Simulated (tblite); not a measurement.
Compound: C8H14O.
Numbering: `[CH3:1][CH2:2][C@@H:3]1[CH2:4][CH:5]=[C:6]([CH2:7][OH:8])[CH2:9]1` (hydrogens: H10, H11, H12 on C1; H13, H14 on C2; H15 on C3; H16, H17 on C4; H18 on C5; H19, H20 on C7; H21 on O8; H22, H23 on C9)

The geometry is computed with GFN2-xTB (gas phase).

Some entries are withheld. Bonds in one row agree within 0.01 Å.

```csv
coordinate,value
C1–C2,1.525 Å
C2–C3,1.526 Å
C3–C4,1.542 Å
C4–C5,1.498 Å
C5=C6,?
C6–C7,?
C7–O8,?
C6–C9,?
C3–C9,1.541 Å
"C1–H10, C1–H11, C1–H12",1.088 Å
C2–H13,1.093 Å
C2–H14,1.093 Å
C3–H15,1.095 Å
C4–H16,1.094 Å
C4–H17,1.091 Å
C5–H18,1.077 Å
C7–H19,1.104 Å
C7–H20,1.096 Å
O8–H21,0.964 Å
C9–H22,1.094 Å
C9–H23,1.091 Å
C1–C2–C3,112.4°
C2–C3–C4,?
C2–C3–C9,113.6°
C4–C3–C9,104.6°
C3–C4–C5,103.8°
C4–C5–C6,112.1°
C5–C6–C7,?
C5–C6–C9,111.5°
C7–C6–C9,120.4°
C6–C7–O8,114.3°
C3–C9–C6,?
```

Problem. Fill in the missing values.

Solution. 
- C5=C6 = 1.325 Å, drawn double (alkene CH carbon to fully substituted alkene carbon); 0.13 Å below the sum of covalent radii, 1.46 Å.
- C6–C7 = 1.497 Å, drawn single (fully substituted alkene carbon to carbinol carbon (C–OH)); 0.01 Å above the sum of covalent radii, 1.49 Å.
- C7–O8 = 1.407 Å, drawn single (carbinol carbon (C–OH) to alcohol oxygen); 0.01 Å below the sum of covalent radii, 1.42 Å.
- C6–C9 = 1.505 Å, drawn single (fully substituted alkene carbon to allylic carbon); 0.01 Å above the sum of covalent radii, 1.49 Å.
- C2–C3–C4 = 113.1°, at the sp3 CH carbon; the outer atoms are 2.560 Å apart.
- C5–C6–C7 = 128.2°, at the fully substituted alkene carbon; the outer atoms are 2.539 Å apart.
- C3–C9–C6 = 103.9°, at the allylic carbon, inside a 5-membered ring; the outer atoms are 2.399 Å apart.

Radii are Cordero's, carbon taken as 0.76, 0.73 or 0.69 Å for four, three, and two or fewer neighbours.

Its GFN2-xTB frequencies are all real (lowest 46 cm⁻¹). One conformer, not necessarily the lowest (C1–C2–C3–C4 -176°, C5–C6–C7–O8 7°, C6–C7–O8–H 53°, C2–C3–C4–C5 -143°, C3–C4–C5–C6 13°, C5–C6–C9–C3 -12°, C2–C3–C9–C6 143°).

Wall time of the runs with 23 atoms in the input: GFN2-xTB geometry optimisation, 2.6 s; GFN2-xTB harmonic vibrations run, 3.4 s. They ran on one thread of Intel Xeon at 2.5 GHz. This isn't a like-for-like benchmark. The hosts were shared, so the times are rough.
